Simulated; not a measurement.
Species: Ac+. Configuration: [Rn] 7s2. All-electron calculation, non-relativistic Kohn-Sham, r2SCAN, spin-polarised, spherical densities, point nucleus; meta-GGA in the generalised Kohn-Sham scheme; relativity is left out, which matters for an element this heavy. Program: a radial shooting solver on a logarithmic mesh with Libxc functionals.

Unscreened Slater integrals over Kohn-Sham orbitals (hartree). They are taken over the spin-up orbitals.

| integral | value |
|---|---|
| F0(7s,7s) | 0.20460 |
| F0(7s,6p) | 0.24965 |
| G1(7s,6p) | 0.017961 |
| F0(7s,6s) | 0.25274 |
| G0(7s,6s) | 0.010716 |
| F0(6p,6p) | 0.44864 |
| F2(6p,6p) | 0.24688 |
| F0(6p,6s) | 0.47203 |
| G1(6p,6s) | 0.32463 |
| F0(6s,6s) | 0.50081 |

Cost: the run behind this needed 0.43 s of wall time on one thread (processor not recorded).
